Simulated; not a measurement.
Level of theory: CAM-B3LYP-D3(BJ)/def2-SVP // PBE-D3(BJ)/def2-SVP. Isolated molecules, 0 K electronic values unless said otherwise.

Reference species: CSi28H36 (central Si replaced) (neutral, multiplicity 1).

```yaml
LUMO: -0.78 eV
HOMO: -8.18 eV
dipole_moment: 0.00 D
HOMO–LUMO gap: 7.40 eV
```

After one change: the LUMO falls by 0.08 eV; the HOMO rises by 0.63 eV; the dipole moment rises by 1.64 D; the HOMO–LUMO gap falls by 0.71 eV.

Problem. Which change was made? The new species is one of these.
A) SSi28H36 (central Si replaced)
B) Si28H36 (central vacancy)
C) SeSi28H36 (central Si replaced)
D) SnSi28H36 (central Si replaced)

Solution. A, SSi28H36 (central Si replaced)
